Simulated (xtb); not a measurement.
C2H4N (SMILES C1C[N-]1), charge -1, singlet, geometry from GFN2-xTB; xtb with GFN1-xTB.

xtb was given this input:
```
$ xtb mol.xyz --gfn 1 --chrg -1 --grad --json

# file mol.xyz
7

C      0.00053708    -0.29763305     0.73739135
N      0.02207973     0.89812000    -0.00210434
C     -0.01524667    -0.30069722    -0.73598944
H     -0.91663414    -0.64909318     1.27941084
H     -0.94380325    -0.65436763    -1.25676992
H      0.91065294    -0.69406156     1.25992935
H      0.88348383    -0.69933602    -1.27625141
```

The log (banner, timings and long lists left out):

```
   ID    Z sym.   atoms
    1    6 C      1, 3
    2    7 N      2
    3    1 H      4-7

           -------------------------------------------------
          |                Calculation Setup                |
           -------------------------------------------------

           -------------------------------------------------
          |                 G F N 1 - x T B                 |
           -------------------------------------------------

          ...................................................
          :                      SETUP                      :
          :.................................................:
          :  # basis functions                  20          :
          :  # atomic orbitals                  20          :
          :  # shells                           14          :
          :  # electrons                        18          :
          :  # halogen bonds                     0          :
          :  max. iterations                   250          :
          :  Hamiltonian                  GFN1-xTB          :
          :  restarted?                      false          :
          :  GBSA solvation                  false          :
          :  PC potential                    false          :
          :  electronic temp.          300.0000000     K    :
          :  accuracy                    1.0000000          :
          :  -> integral cutoff          0.2500000E+02      :
          :  -> integral neglect         0.1000000E-07      :
          :  -> SCF convergence          0.1000000E-05 Eh   :
          :  -> wf. convergence          0.2000000E-04 e    :
          :  Broyden damping             0.4000000          :
          :  net charge                         -1          :
          :  unpaired electrons                  0          :
          ...................................................

 iter      E             dE          RMSdq      gap      omega  full diag
   1     -9.7369924 -0.973699E+01  0.877E+00    5.16       0.0  T
   2     -9.7727606 -0.357682E-01  0.513E+00    4.41       1.0  T
   3     -9.7732796 -0.518984E-03  0.113E+00    4.55       1.0  T
   4     -9.7737109 -0.431267E-03  0.518E-02    4.58       1.0  T
   5     -9.7737267 -0.158605E-04  0.128E-02    4.53       3.0  T
   6     -9.7737273 -0.609436E-06  0.655E-04    4.53      57.7  T
   7     -9.7737273 -0.139483E-08  0.616E-05    4.53     613.5  T
   8     -9.7737273 -0.101252E-11  0.263E-07    4.53  100000.0  T

[...]
         :: total energy              -9.675999981508 Eh    ::
[...]
        14                          0.2029028               5.5213
        15                          0.4311315              11.7317
        16                          0.4657031              12.6724
        17                          0.4868621              13.2482
        18                          0.5623455              15.3022
        19                          0.5970073              16.2454
        20                          0.6224509              16.9378
      -------------------------------------------------------------
                  HL-Gap            0.1665945 Eh            4.5333 eV
             Fermi-level            0.0325290 Eh            0.8852 eV

  Mulliken/CM5 charges         n(s)   n(p)   n(d)
     1C     0.07664  0.04623   0.947  2.976  0.000
     2N    -0.77139 -0.93547   1.638  4.133  0.000
     3C     0.07664  0.04623   0.947  2.976  0.000
     4H    -0.09547 -0.03925   1.095  0.000  0.000
     5H    -0.09547 -0.03925   1.095  0.000  0.000
     6H    -0.09547 -0.03925   1.095  0.000  0.000
     7H    -0.09547 -0.03925   1.095  0.000  0.000

Wiberg/Mayer (AO) data.
largest (>0.10) Wiberg bond orders for each atom

 ---------------------------------------------------------------------------
     #   Z sym  total        # sym  WBO       # sym  WBO       # sym  WBO
 ---------------------------------------------------------------------------
     1   6 C    3.924 --     2 N    1.036     4 H    0.960     6 H    0.960
                             3 C    0.960
     2   7 N    2.250 --     1 C    1.036     3 C    1.036
     3   6 C    3.924 --     2 N    1.036     5 H    0.960     7 H    0.960
                             1 C    0.960
     4   1 H    1.027 --     1 C    0.960
     5   1 H    1.027 --     3 C    0.960
     6   1 H    1.027 --     1 C    0.960
     7   1 H    1.027 --     3 C    0.960
 ---------------------------------------------------------------------------

Topologies differ in total number of bonds
Writing topology from bond orders to xtbtopo.mol

 dipole moment from electron density (au)
     X       Y       Z
  -0.0394  -1.6021   0.0038  total (Debye):    4.073

           -------------------------------------------------
          | TOTAL ENERGY               -9.675999981508 Eh   |
          | GRADIENT NORM               0.049489886058 Eh/α |
          | HOMO-LUMO GAP               4.533266820207 eV   |
           -------------------------------------------------

normal termination of xtb
```
